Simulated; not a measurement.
All-electron atom: Bh in [Rn] 5f14 6d5 7s2 (the NIST ground configuration).

Calculated with a radial shooting solver on a logarithmic mesh with Libxc functionals: Dirac Kohn-Sham, LDA (Slater exchange, Perdew-Wang correlation), spin-unpolarised, spherical densities, point nucleus; open shells are shared between the two j in proportion to 2j + 1.

Energy parts (hartree):
| part | energy |
|---|---|
| total | -41864.8395 |
| kinetic | 57826.5262 |
| electron-nucleus | -114219.6835 |
| Hartree | 15150.0874 |
| exchange-correlation | -621.7696 |

Orbitals (lengths in bohr, moments of r in powers of bohr; r(max) is where P^2 peaks; r(90%) holds 90 % of the orbital's charge):
| orbital | occ. | eigenvalue (hartree) | r(90%) | <r^2> | r(max) |
|---|---|---|---|---|---|
| 1s1/2 | 2 | -6248.957 | 0.0201 | 0.0001636 | 0.005889 |
| 2s1/2 | 2 | -1241.965 | 0.0704 | 0.002348 | 0.03763 |
| 2p1/2 | 2 | -1201.880 | 0.0600 | 0.001553 | 0.02536 |
| 2p3/2 | 4 | -892.7668 | 0.0767 | 0.002706 | 0.03653 |
| 3s1/2 | 2 | -328.0059 | 0.172 | 0.01543 | 0.1078 |
| 3p1/2 | 2 | -310.0928 | 0.164 | 0.01363 | 0.09871 |
| 3p3/2 | 4 | -236.1062 | 0.195 | 0.01963 | 0.1205 |
| 3d3/2 | 4 | -210.0853 | 0.173 | 0.01444 | 0.09142 |
| 3d5/2 | 6 | -196.7803 | 0.181 | 0.01598 | 0.09686 |
| 4s1/2 | 2 | -90.95135 | 0.356 | 0.06975 | 0.2387 |
| 4p1/2 | 2 | -82.60951 | 0.355 | 0.06834 | 0.2337 |
| 4p3/2 | 4 | -61.91643 | 0.413 | 0.09310 | 0.2742 |
| 4d3/2 | 4 | -49.45465 | 0.411 | 0.08917 | 0.2602 |
| 4d5/2 | 6 | -45.97166 | 0.426 | 0.09637 | 0.2709 |
| 4f5/2 | 6 | -29.55575 | 0.412 | 0.08414 | 0.2229 |
| 4f7/2 | 8 | -28.55145 | 0.419 | 0.08735 | 0.2274 |
| 5s1/2 | 2 | -22.32055 | 0.698 | 0.2751 | 0.4789 |
| 5p1/2 | 2 | -18.75210 | 0.720 | 0.2894 | 0.4861 |
| 5p3/2 | 4 | -13.03038 | 0.840 | 0.3937 | 0.5641 |
| 5d3/2 | 4 | -7.99045 | 0.918 | 0.4570 | 0.5883 |
| 5d5/2 | 6 | -7.16633 | 0.957 | 0.4966 | 0.6114 |
| 5f5/2 | 6 | -1.39309 | 1.26 | 0.7989 | 0.6811 |
| 5f7/2 | 8 | -1.24275 | 1.30 | 0.8449 | 0.6953 |
| 6s1/2 | 2 | -3.59331 | 1.49 | 1.236 | 0.9750 |
| 6p1/2 | 2 | -2.42626 | 1.64 | 1.473 | 1.039 |
| 6p3/2 | 4 | -1.40100 | 2.03 | 2.221 | 1.247 |
| 6d3/2 | 2 | -0.20911 | 3.27 | 5.206 | 1.604 |
| 6d5/2 | 3 | -0.14821 | 3.65 | 6.389 | 1.718 |
| 7s1/2 | 2 | -0.27847 | 4.22 | 9.341 | 2.428 |
| 7p1/2 | 0 | -0.09292 | 5.85 | 17.10 | 3.053 |
| 7p3/2 | 0 | -0.03614 | 8.10 | 32.25 | 4.082 |

The highest occupied level is 6d5/2 at -4.033 eV. Summed over all electrons, <r^2> = 84.72 bohr^2, which gives a Langevin (diamagnetic) susceptibility term of -67.1 x 10^-6 cm^3/mol.

The calculation behind this took 0.34 s on one thread (processor not recorded).
